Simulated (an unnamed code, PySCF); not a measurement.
Gas-phase reaction in SMILES: C[SiH](Cl)N[SiH3] → C[Si@H](Cl)[N][SiH3] + H atom (the H-N bond at the site shown breaks; other sites are not compared here)
Geometries: B3LYP-D3(BJ)/def2-TZVP minima from the unnamed code, one conformer each, not searched for the lowest. Frequencies are from the unnamed code or PySCF.

Quantity: bond dissociation energy (enthalpy at 298 K, with B3LYP-D3(BJ) rigid-rotor harmonic-oscillator terms), in kJ/mol. Cores are frozen in the correlated levels unless marked. Open shells are spin-unrestricted. No spin-orbit coupling. No relativistic terms. Basis-set limits of correlation are two-point, X^-3; Hartree-Fock from the larger set.

CCSD(T)/CBS(cc-pV(T+d)Z,cc-pV(Q+d)Z) (unnamed code) gives 466.1 kJ/mol.

Problem. Another calculation gave 447.9 kJ/mol. Which level was it?
A) B2PLYP/def2-TZVPD (unnamed code)
B) SVWN5/def2-TZVPD (unnamed code)
C) PBE/def2-TZVPD (unnamed code)
D) revPBE/def2-TZVPD (unnamed code)

Solution. A, B2PLYP/def2-TZVPD (unnamed code). The others give 488.6 (SVWN5), 430.4 (PBE), 418.5 (revPBE) kJ/mol.
